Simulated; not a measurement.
The numbers below are computed, except where a source is named.
All-electron atom: La7+ in [Kr] 4d10 5s2 5p2.

Code: a radial shooting solver on a logarithmic mesh with Libxc functionals. Model: scalar-relativistic Kohn-Sham, PBE, spin-polarised, spherical densities, finite nucleus; open shells are filled with parallel spins first (spin-orbit coupling, left out, can overturn this in heavy ions); Fermi nuclear charge, rms radius 4.855 fm.

Energy parts (eV):
part                      energy
total                 -230789.07
kinetic                244121.22
electron-nucleus      -554164.28
Hartree                 84705.75
exchange-correlation    -5451.77

Orbitals (lengths in bohr, moments of r in powers of bohr; <r^-3> diverges for s and p1/2):
| orbital | occ. | eigenvalue (eV) | <r^-3> |
|---|---|---|---|
| 1s up | 1 | -38837.78 | - |
| 1s down | 1 | -38837.62 | - |
| 2s up | 1 | -6256.912 | - |
| 2s down | 1 | -6256.832 | - |
| 2p up | 3 | -5617.407 | 7488 |
| 2p down | 3 | -5617.268 | 7487 |
| 3s up | 1 | -1406.987 | - |
| 3s down | 1 | -1406.849 | - |
| 3p up | 3 | -1202.721 | 1486 |
| 3p down | 3 | -1202.562 | 1486 |
| 3d up | 5 | -909.2109 | 204.0 |
| 3d down | 5 | -909.0586 | 204.0 |
| 4s up | 1 | -352.4595 | - |
| 4s down | 1 | -352.1290 | - |
| 4p up | 3 | -285.8385 | 319.3 |
| 4p down | 3 | -285.4840 | 319.4 |
| 4d up | 5 | -189.2757 | 36.14 |
| 4d down | 5 | -188.7901 | 36.30 |
| 4f up | 0 | -87.1628 | 4.514 |
| 4f down | 0 | -86.1057 | 4.642 |
| 5s up | 1 | -117.2333 | - |
| 5s down | 1 | -114.6666 | - |
| 5p up | 2 | -97.8727 | 64.41 |
| 5p down | 0 | -95.2179 | 64.70 |
| 6s up | 0 | -56.9908 | - |
| 6s down | 0 | -55.5840 | - |

The highest occupied level is 5p up at -97.873 eV. The density falls to 0.001 e/bohr^3 at r = 2.92 bohr. The spin density at the nucleus is -3.424 e/bohr^3 (1s -0.880, 2s 0.225, 3s 0.168, 4s 0.316, 5s -3.253). Spin moment in Bohr magnetons: 2. The electron density at the nucleus is 3.649e+05 e/bohr^3 (large components only).

Time and hardware: the calculation behind this took 0.3 s (wall time) on one thread (processor not recorded).
